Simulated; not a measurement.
Geometry optimisation, DFT PBEsol, scalar-relativistic, plane waves, PAW.

The input (input.yaml):

```yaml
crystal:
  lattice:
    - [0.0, 5.43, 5.43]
    - [5.43, 0.0, 5.43]
    - [5.43, 5.43, 0.0]
  atoms:
    - { symbol: Si, position: [0.0, 0.0, 0.0] }
    - { symbol: Si, position: [0.125, 0.125, 0.125] }
    - { symbol: Si, position: [0.0, 0.0, 0.5] }
    - { symbol: Si, position: [0.125, 0.125, 0.625] }
    - { symbol: Si, position: [0.0, 0.5, 0.0] }
    - { symbol: Si, position: [0.125, 0.625, 0.125] }
    - { symbol: Si, position: [0.0, 0.5, 0.5] }
    - { symbol: Si, position: [0.125, 0.625, 0.625] }
    - { symbol: Si, position: [0.5, 0.0, 0.0] }
    - { symbol: Si, position: [0.625, 0.125, 0.125] }
    - { symbol: Si, position: [0.5, 0.0, 0.5] }
    - { symbol: Si, position: [0.625, 0.125, 0.625] }
    - { symbol: Si, position: [0.5, 0.5, 0.0] }
    - { symbol: Si, position: [0.625, 0.625, 0.125] }
    - { symbol: Si, position: [0.5, 0.5, 0.5] }
    - { symbol: Si, position: [0.625, 0.625, 0.625] }
    - { symbol: F, position: [1.25366911, 0.25669695, 0.24909646] }
total_charge: -1
basis:
  ecutwfc: 420.0
kpoints:
  mp_grid: { grid: [2, 2, 2] }
hamiltonian:
  xc: pbesol
  pseudopotentials: { kind: paw, paw: { folder: soft_1 } }
scf:
  occupations: { method: gaussian, width: 0.05 }
  lower_state_search: "off"
relax:
  f_tol: 0.03
  max_steps: 60
  adjacent_minimum: "off"
output:
  write_density: true
  write_potential: true
  elf: true
  volumetric_format: npy
```

Run as:

```bash
$ dft run input.yaml --threads 1 --pin off --max-ram 3072MiB --backend cpu --events-out ev --progress --plain --runs-dir out
```

Q: Where does it end, and by what steps?

A: The run converged. Limits of this set-up: PAW files made for another functional, charged cell in a uniform background, uncorrected. After 2 steps the energy has fallen by 0.023 eV; F17 moved furthest, 0.04 Å.

```tsv
step	energy less start (eV)	largest force component (eV/Å)	accepted
0	0.0000	0.213	yes
1	-0.0208	0.069	yes
2	-0.0227	0.029	yes
```

```xyz
17
Lattice="0.0000 5.4300 5.4300 5.4300 0.0000 5.4300 5.4300 5.4300 0.0000" Properties=species:S:1:pos:R:3
Si -0.006 -0.002 -0.012
Si 1.348 1.347 1.349
Si 2.716 2.714 -0.002
Si 4.077 4.076 1.357
Si 2.713 -0.008 2.716
Si 4.068 1.364 4.070
Si 5.444 2.719 2.718
Si 6.803 4.062 4.067
Si -0.005 2.713 2.717
Si 1.361 4.071 4.074
Si 2.720 5.441 2.719
Si 4.064 6.801 4.067
Si 2.717 2.717 5.447
Si 4.064 4.062 6.806
Si 5.433 5.431 5.436
Si 6.803 6.802 6.806
F 2.727 8.150 8.167
```

Run time: 28 s on 1 thread of Arm Neoverse V2 (shared host), peak memory 0.53 GiB.
